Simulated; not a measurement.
Computed with an electronic-structure code on PBE0-D4/def2-TZVP structures; ΔE is electronic, products minus reactants. CBS: MP2 limit from def2 TZ/QZ plus the TZ coupled-cluster correction, frozen cores. One conformer a species, not always the lowest.

Reaction (redistribution): `N[SiH]([SiH3])BF` + `C=NC[SiH3]` → `C=N[SiH](N)[SiH3]` + `FBC[SiH3]`

`N[SiH]([SiH3])BF`:

Cartesian coordinates in Å:
```
N 1.626 0.700 0.828
Si 0.516 0.217 -0.401
Si -1.741 0.713 0.068
B 0.626 -1.784 -0.682
F 1.258 -2.542 0.204
H 1.616 1.629 1.214
H 1.917 0.023 1.515
H 0.820 0.914 -1.686
H -1.896 2.161 0.385
H -2.225 -0.063 1.245
H -2.618 0.395 -1.094
H 0.101 -2.362 -1.597
```

`C=NC[SiH3]`:

```xyz
11

C    -0.682    0.201    1.886
N    -0.745   -0.506    0.845
C     0.427   -0.628    0.024
Si    0.149    0.278   -1.615
H    -1.572    0.321    2.502
H     0.236    0.707    2.215
H     0.583   -1.685   -0.219
H     1.344   -0.249    0.503
H    -0.058    1.726   -1.352
H    -1.037   -0.271   -2.318
H     1.354    0.105   -2.470
```

`C=N[SiH](N)[SiH3]`:

Z-matrix (Å, degrees):
```
Si
N 1 1.752
Si 1 2.341 2 105.7
N 1 1.712 2 113.7 3 119.5
H 1 1.496 2 109.4 3 -121.4
C 2 1.258 1 123.7 3 113.0
H 3 1.488 1 110.7 2 -47.7
H 3 1.490 1 110.2 2 72.3
H 3 1.488 1 110.6 2 -168.0
H 4 1.008 1 120.0 2 77.5
H 4 1.007 1 120.3 2 -67.3
H 6 1.097 2 120.6 1 -178.5
H 6 1.103 2 124.1 1 1.6
```

`FBC[SiH3]`:

```xyz
10

F     2.134   -1.215   -0.005
B     0.827   -1.289   -0.229
C    -0.148   -0.449    0.622
Si   -0.530    1.193   -0.228
H     0.481   -1.998   -1.135
H    -1.114   -0.950    0.735
H     0.260   -0.206    1.608
H    -1.123    0.956   -1.570
H     0.711    1.994   -0.390
H    -1.499    1.966    0.592
```

```json
{"species": "`N[SiH]([SiH3])BF`", "CCSD/CBS(def2) energy (Eh)": "-761.68121"}
{"species": "`C=NC[SiH3]`", "CCSD/CBS(def2) energy (Eh)": "-424.02531"}
{"species": "`C=N[SiH](N)[SiH3]`", "CCSD/CBS(def2) energy (Eh)": "-730.40600"}
{"species": "`FBC[SiH3]`", "CCSD/CBS(def2) energy (Eh)": "-455.36289"}
```

Problem. Work out ΔE.

Solution. ΔE = (-730.40600) + (-455.36289) − (-761.68121) − (-424.02531) = -0.06237 Eh = -1.70 eV. CCSD(T)/CBS gives -1.68 eV.

Largest T1 diagnostic among the species: 0.014.

From PBE to PBE0 (25 % exact exchange), in def2-TZVPP and without D4, ΔE moves by −0.09 eV.

Wall-clock times of runs on species here (10 to 13 atoms): PBE0-D4/def2-TZVPP single point (4 runs), 3.6 to 4.2 s each on 2 to 4 threads; PBE0-D4/def2-TZVP relaxation (4 runs), 38 to 46 s each on 2 to 4 threads; PBE0-D4/def2-TZVP vibrational analysis (2 runs), 2.5 to 3.3 min each on 2 threads; CCSD(T)/def2-TZVPP single point (4 runs), 1.9 to 7.4 min each on 2 to 4 threads. They ran on Arm Neoverse V1 or Arm Neoverse V2. The hosts were shared, and the program was a development build.
